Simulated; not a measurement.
An input meant for the cluster ReSe2⁺ (charge 1, triplet; atoms displaced at random, 0.08 Å in each coordinate).

```yaml
crystal:
  periodic: [false, false, false]
  atoms:
    - {symbol: Re, position_ang: [-0.333201, -0.908259, -0.058661]}
    - {symbol: Se, position_ang: [-1.286695, 1.272261, 0.134297]}
    - {symbol: Se, position_ang: [1.723750, -0.513761, 0.004888]}
basis:
  gaussian: {orbitals: def2-TZVPP, final_grid: {core_spheres: 1, valence_spheres: 1, degree: 5}}
total_charge: 1
magnetization: {spin_polarized: true, initial_magnetization: 2}
hamiltonian: {xc: {name: PBE}}
scf: {omitted_lower_state_checks: [starts]}
```

```sh
$ dft run in.yaml --threads 4 --pin off --events-out ev --progress --plain --max-ram 3916MiB
```

It prints (some lines left out):

```
Functional definition: PBE
1114 factors; their error is unknown
mean field evaluation 1: about -132780.7375 eV, gradient 7.0e1 eV
mean field evaluation 2: about -132596.6662 eV, gradient 1.5e2 eV
mean field evaluation 4: about -132770.9797 eV, gradient 8.1e1 eV
mean field evaluation 8: about -132804.1030 eV, gradient 6.8e-1 eV
mean field evaluation 16: about -132830.1861 eV, gradient 1.2e0 eV
mean field evaluation 32: about -132830.3215 eV, gradient 2.8e-5 eV
mean field -132830.32147848 eV, -4881.4242787086 hartree, gradient 2.8e-5 eV, S^2 2.050593; 0 other end points of the search recorded, 0 dependent functions left out
reference -132830.32147953 eV, -4881.4242787472 hartree; 42, 40 occupied and 110, 112 virtual orbitals, 1114 factors
Total energy: -132830.32147953 eV, -4881.4242787472 hartree
Checks for a lower state left out: starts
```

In this input the integration grid is far too coarse. The calculation finished and met its thresholds. The result belongs to that input, not to the species as meant.

In the def2 sets Re takes a core potential; there is no spin–orbit coupling.

Time and hardware: the run behind this (3 atoms in its input) took 4.7 s of wall time on 4 threads of Arm Neoverse V2. The host was shared with other jobs. The program was a development build.
